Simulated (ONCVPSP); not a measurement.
# Pseudopotential generation for chromium (Cr): ONCV, PBE, scalar-relativistic.

The input file (ONCVPSP 4.0.1):

```
# ATOM AND REFERENCE CONFIGURATION
# atsym  z   nc   nv     iexc    psfile
  Cr 24.00    3    5        4      upf
#
#   n    l    f
    1    0    2.00
    2    0    2.00
    2    1    6.00
    3    0    2.00
    3    1    6.00
    3    2    5.00
    4    0    0.50
    4    1    0.50
#
# PSEUDOPOTENTIAL AND OPTIMIZATION
# lmax
    2
#
#   l,   rc,      ep,       ncon, nbas, qcut
    0    1.35    0.00    3    7    8.10
    1    1.75    0.00    4    7    9.70
    2    1.70    0.00    4    8    9.90
#
# LOCAL POTENTIAL
# lloc, lpopt,  rc(5),   dvloc0
    4    4    1.00    4.00
#
# VANDERBILT-KLEINMAN-BYLANDER PROJECTORs
# l, nproj, debl
    0    3    2.80
    1    3    3.90
    2    2    3.80
#
# MODEL CORE CHARGE
# icmod, fcfact, rcfact
    3    3.00    1.75
#
# LOG DERIVATIVE ANALYSIS
# epsh1, epsh2, depsh
   -4.00    5.00    0.02
#
# OUTPUT GRID
# rlmax, drl
    6.00    0.01
#
# TEST CONFIGURATIONS
# ncnf
    4
# nvcnf
#   n    l    f
    5
    3    0    2.00
    3    1    6.00
    3    2    5.00
    4    0    1.00
    4    1    0.00
#
    5
    3    0    2.00
    3    1    6.00
    3    2    5.00
    4    0    0.00
    4    1    0.00
#
    5
    3    0    2.00
    3    1    6.00
    3    2    4.00
    4    0    0.00
    4    1    0.00
#
    5
    3    0    2.00
    3    1    6.00
    3    2    4.00
    4    0    1.00
    4    1    1.00
#
```

Command:

```bash
oncvpsp.x < Cr.dat > Cr.out
```

The program printed (shortened: citation, most of the input echo, consistency checks and plot data are left out):

```
ONCVPSP  (Optimized Norm-Conservinng Vanderbilt PSeudopotential)
scalar-relativistic version 4.0.1

#   n    l    f        energy (Ha)
    1    0    2.00    -2.1614832E+02
    2    0    2.00    -2.4541562E+01
    2    1    6.00    -2.0629870E+01
    3    0    2.00    -2.7457760E+00
    3    1    6.00    -1.6969816E+00
    3    2    5.00    -1.3313068E-01
    4    0    0.50    -1.6576767E-01
    4    1    0.50    -5.0940996E-02

Reference configufation results
  iterations    32
  all-electron total energy (Ha)   -1.05047157D+03

Begin loop to  construct optimized pseudo wave functions
and semi-local pseudopoentials for all angular momenta

   Wellstate for l =  0  n =  5
     eigenvalue =   2.6342
     asymptotic potential =   3.1342
     half-point radius =  2.5538

Calculating optimized projector #   1

 for l=   0

    Fraction of norm inside rc  0.901554
    Optimizing pswf for qcut=   8.11 a_B^-1,  ecut=  32.92 Ha
    Residual kinetic energy error=  9.79D-06 Ha

    Energy error per electron        Cutoff
         Ha          eV             Ha
         0.01000     0.27211       16.25
         0.00100     0.02721       23.37
         0.00010     0.00272       28.23
         0.00001     0.00027       34.43

Calculating optimized projector #   2

 for l=   0

    Fraction of norm inside rc  0.030256
    Optimizing pswf for qcut=   8.11 a_B^-1,  ecut=  32.92 Ha
    Residual kinetic energy error=  3.58D-06 Ha

    Energy error per electron        Cutoff
         Ha          eV             Ha
         0.01000     0.27211        5.49
         0.00100     0.02721       19.00
         0.00010     0.00272       25.76
         0.00001     0.00027       30.72

Calculating optimized projector #   3

 for l=   0

    Fraction of norm inside rc  0.088108
    Optimizing pswf for qcut=   8.11 a_B^-1,  ecut=  32.92 Ha
    Residual kinetic energy error=  6.19D-05 Ha

    Energy error per electron        Cutoff
         Ha          eV             Ha
         0.01000     0.27211       17.02
         0.00100     0.02721       25.88
         0.00010     0.00272       31.82
         0.00001     0.00027       48.14

   Wellstate for l =  1  n =  6
     eigenvalue =   3.8491
     asymptotic potential =   4.3491
     half-point radius =  3.3179

Calculating optimized projector #   1

 for l=   1

    Fraction of norm inside rc  0.956530
    Optimizing pswf for qcut=   9.71 a_B^-1,  ecut=  47.13 Ha
    Residual kinetic energy error=  7.34D-09 Ha

    Energy error per electron        Cutoff
         Ha          eV             Ha
         0.01000     0.27211       19.79
         0.00100     0.02721       25.67
         0.00010     0.00272       30.73
         0.00001     0.00027       35.01

Calculating optimized projector #   2

 for l=   1

    Fraction of norm inside rc  0.019049
    Optimizing pswf for qcut=   9.71 a_B^-1,  ecut=  47.13 Ha
    Residual kinetic energy error=  1.24D-10 Ha

    Energy error per electron        Cutoff
         Ha          eV             Ha
         0.01000     0.27211       10.54
         0.00100     0.02721       17.59
         0.00010     0.00272       23.94
         0.00001     0.00027       29.49

Calculating optimized projector #   3

 for l=   1

    Fraction of norm inside rc  0.129735
    Optimizing pswf for qcut=   9.71 a_B^-1,  ecut=  47.13 Ha
    Residual kinetic energy error=  1.04D-08 Ha

    Energy error per electron        Cutoff
         Ha          eV             Ha
         0.01000     0.27211       19.41
         0.00100     0.02721       25.67
         0.00010     0.00272       31.51
         0.00001     0.00027       36.74

   Wellstate for l =  2  n =  6
     eigenvalue =   3.6669
     asymptotic potential =   4.1669
     half-point radius =  3.6309

Calculating optimized projector #   1

 for l=   2

    Fraction of norm inside rc  0.698164
    Optimizing pswf for qcut=   9.90 a_B^-1,  ecut=  49.05 Ha
    Residual kinetic energy error=  2.46D-06 Ha

    Energy error per electron        Cutoff
         Ha          eV             Ha
         0.01000     0.27211       28.82
         0.00100     0.02721       35.11
         0.00010     0.00272       40.09
         0.00001     0.00027       44.30

Calculating optimized projector #   2

 for l=   2

    Fraction of norm inside rc  0.135914
    Optimizing pswf for qcut=   9.90 a_B^-1,  ecut=  49.05 Ha
    Residual kinetic energy error=  1.07D-05 Ha

    Energy error per electron        Cutoff
         Ha          eV             Ha
         0.01000     0.27211       32.90
         0.00100     0.02721       39.54
         0.00010     0.00272       44.59
         0.00001     0.00027       49.63

Construct Vanderbilt / Kleinmman-Bylander projectors

B matrix Hermiticity error, ll=   0
   1   2    1.8981E-04
   1   3   -6.1777E-04
   2   3    9.2409E-05

  Orthonormal projector coefficients  7.2371E+00  1.2102E+00 -6.0925E-01

B matrix Hermiticity error, ll=   1
   1   2    6.5054E-05
   1   3    4.4067E-04
   2   3   -7.4276E-05

  Orthonormal projector coefficients -1.7402E+00  1.2094E+00  6.3513E-01

B matrix Hermiticity error, ll=   2
   1   2    1.5997E-04

  Orthonormal projector coefficients -7.4198E+00 -1.6515E+00

Model core correction analysis
  based on d2Exc/dn_idn_j

d2excae - all-electron derivatives

   -4.172945D-02   -3.819127D-02   -2.390623D-02   -1.928734D-03
   -6.932239D-04
   -3.819160D-02   -3.616306D-02   -2.383309D-02   -2.402279D-03
   -7.781384D-04
   -2.390674D-02   -2.383337D-02   -2.175932D-02   -1.036420D-02
   -4.902590D-03
   -1.928274D-03   -2.401281D-03   -1.036093D-02   -3.413317D-02
   -2.585881D-02
   -6.931767D-04   -7.779092D-04   -4.897315D-03   -2.585089D-02
   -3.229411D-02

d2excps - pseudofunction derivatives with no core correction

   -4.768393D-02   -3.956767D-02   -2.437124D-02   -2.456049D-03
   -7.812537D-04
   -3.956909D-02   -3.763409D-02   -2.540534D-02   -2.526802D-03
   -8.366307D-04
   -2.437158D-02   -2.540560D-02   -2.296962D-02   -1.026806D-02
   -4.906898D-03
   -2.455884D-03   -2.525816D-03   -1.026479D-02   -3.416415D-02
   -2.586311D-02
   -7.812496D-04   -8.364064D-04   -4.901623D-03   -2.585519D-02
   -3.229609D-02

rms 2nd derivative error    1.398314E-03

rmatch, rhocmatch    0.4709   25.8991

Teter function model core charge with specified parameters

d2excps - pseudofunction derivatives with core correction

   -3.565817D-02   -3.360642D-02   -2.245894D-02   -1.701695D-03
   -6.127422D-04
   -3.360639D-02   -3.314377D-02   -2.375885D-02   -2.169884D-03
   -7.112676D-04
   -2.245905D-02   -2.375899D-02   -2.235149D-02   -1.015064D-02
   -4.859149D-03
   -1.701197D-03   -2.168870D-03   -1.014737D-02   -3.411690D-02
   -2.585315D-02
   -6.126791D-04   -7.110327D-04   -4.853874D-03   -2.584523D-02
   -3.229265D-02

rms 2nd derivative error    1.927716E-03

Pseudoatom total energy  -86.311262

Diagnostic tests using Vanderbilt-Kleinman-Bylander pseudopotentials
  1 or more projectors used as specified by nproj input data

   l    rcore       rmatch      e in        delta e   norm test  slope test

   0   1.3577413   1.3989653  -2.7457760   0.0000225   1.0001647   1.0001701
   0   1.3577413   1.3989653  -0.1657677   0.0000040   1.0000504   1.0000407
   0   1.3577413   1.3989653   2.6342323   0.0001401   1.0003015   1.0003015

   1   1.7560230   1.8093397  -1.6969816   0.0000240   1.0001135   1.0001203
   1   1.7560230   1.8093397  -0.0509410   0.0000016   1.0000465   1.0000270
   1   1.7560230   1.8093397   3.8490590   0.0001564   1.0002678   1.0002678

   2   1.7042775   1.7560230  -0.1331307  -0.0000007   1.0000417   1.0000444
   2   1.7042775   1.7560230   3.6668693   0.0000552   1.0000929   1.0000929

 Testing for bound ghosts
   n   l    E NL Schr. Eq   E Basis Diag.   E Cutoff

   1   0       -2.745754       -2.745769    142.95
   2   0       -0.165764        0.017721    142.95

   2   1       -1.696958       -1.696948     98.72
   3   1       -0.050939        0.074372     98.72

   3   2       -0.133131       -0.128079    118.57

 Testing for highly-localized positive-energy ghosts
       l    <radius>/rc     E Basis Diag.   E Cutoff

Test configuration 0

   n   l     f        eae           eps        diff
   1   0  2.0000 -216.14831709
   2   0  2.0000  -24.54156236
   2   1  6.0000  -20.62986970
   3   0  2.0000   -2.74577603   -2.74575354    2.25D-05
   3   1  6.0000   -1.69698163   -1.69695761    2.40D-05
   3   2  5.0000   -0.13313068   -0.13313136   -6.81D-07
   4   0  0.5000   -0.16576767   -0.16576367    4.01D-06
   4   1  0.5000   -0.05094100   -0.05093936    1.63D-06

    Total energies and differences
      AE_ref= -1.05047157D+03  AE_tst= -1.05047157D+03  dif=  0.00D+00
      PS_ref= -8.63112625D+01  PS_tst= -8.63112625D+01  dif= -3.47D-12
      PSP excitation error=  3.47D-12

Test configuration 1

   n   l     f        eae           eps        diff
   1   0  2.0000 -216.12151506
   2   0  2.0000  -24.51717551
   2   1  6.0000  -20.60530078
   3   0  2.0000   -2.71913842   -2.71902185    1.17D-04
   3   1  6.0000   -1.67000899   -1.67000080    8.18D-06
   3   2  5.0000   -0.10706025   -0.10702600    3.42D-05
   4   0  1.0000   -0.14726729   -0.14731328   -4.60D-05

    Total energies and differences
      AE_ref= -1.05047157D+03  AE_tst= -1.05052795D+03  dif= -5.64D-02
      PS_ref= -8.63112625D+01  PS_tst= -8.63676418D+01  dif= -5.64D-02
      PSP excitation error=  2.31D-06

Test configuration 2

   n   l     f        eae           eps        diff
   1   0  2.0000 -216.38041077
   2   0  2.0000  -24.76630002
   2   1  6.0000  -20.85527375
   3   0  2.0000   -2.97610283   -2.97624855   -1.46D-04
   3   1  6.0000   -1.92842173   -1.92833795    8.38D-05
   3   2  5.0000   -0.36288425   -0.36302468   -1.40D-04

    Total energies and differences
      AE_ref= -1.05047157D+03  AE_tst= -1.05027432D+03  dif=  1.97D-01
      PS_ref= -8.63112625D+01  PS_tst= -8.61140562D+01  dif=  1.97D-01
      PSP excitation error=  4.81D-05

Test configuration 3

psatom: WARNING lschvkbb convergence error n,l,iter=   3   1   5
ea(ii),et,emin,emax -6.013494E-02 -6.614843E-02 -6.614843E-02 -6.614843E-02
run_config: WARNING for fully non-local PS atom, stg. 1
 WARNING no output for configuration 4

Test configuration 4

   n   l     f        eae           eps        diff
   1   0  2.0000 -216.32032874
   2   0  2.0000  -24.73455686
   2   1  6.0000  -20.82082465
   3   0  2.0000   -2.92097308   -2.91954139    1.43D-03
   3   1  6.0000   -1.86654848   -1.86576504    7.83D-04
   3   2  4.0000   -0.27345997   -0.27204849    1.41D-03
   4   0  1.0000   -0.21385940   -0.21406160   -2.02D-04
   4   1  1.0000   -0.07760445   -0.07766327   -5.88D-05

    Total energies and differences
      AE_ref= -1.05047157D+03  AE_tst= -1.05039909D+03  dif=  7.25D-02
      PS_ref= -8.63112625D+01  PS_tst= -8.62393569D+01  dif=  7.19D-02
      PSP excitation error=  5.83D-04
```

The run took about 5 s on one core of a shared server CPU.
